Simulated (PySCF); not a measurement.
In(F)2(Cl)(SH2) (ClF2H2InS), SMILES S.[F][In]([F])[Cl] (of its parts, which are bonded in the computed structure), neutral, multiplicity 1.

Coordinates come from a PBE-D3(BJ)/def2-SVP optimisation. The def2 effective core potentials stand for the cores of In; spin–orbit coupling is left out.

Two levels are set side by side: PBE/def2-TZVP (PySCF) and CAM-B3LYP/def2-TZVP (PySCF). Same geometry, gas phase. Differences are taken from unrounded values.

```
quantity                     CAM-B3LYP
---------------------------  ---------
orbital gap (eV)                  9.01
highest occupied level (eV)     -10.69
lowest empty level (eV)          -1.68
dipole moment (D)                 3.17
mean polarisability (bohr³)       65.1
```

What does PBE give, and how far is it from CAM-B3LYP? (Estimate from the structure and the level; the computed values follow.)


```csv
quantity,PBE,PBE minus CAM-B3LYP
orbital gap (eV),4.35,-4.66
highest occupied level (eV),-7.86,2.82
lowest empty level (eV),-3.52,-1.84
dipole moment (D),3.14,-0.03
mean polarisability (bohr³),70.0,4.8
```

Without exact exchange PBE keeps part of each electron's self-repulsion, which lifts occupied levels and narrows the gap. Loosely held outer electrons make PBE densities more polarisable. Differences between two approximate levels are no errors against the true value.

Rough cost on one machine, each run with all the roots and properties that it gave: CAM-B3LYP against PBE within a factor of 2.
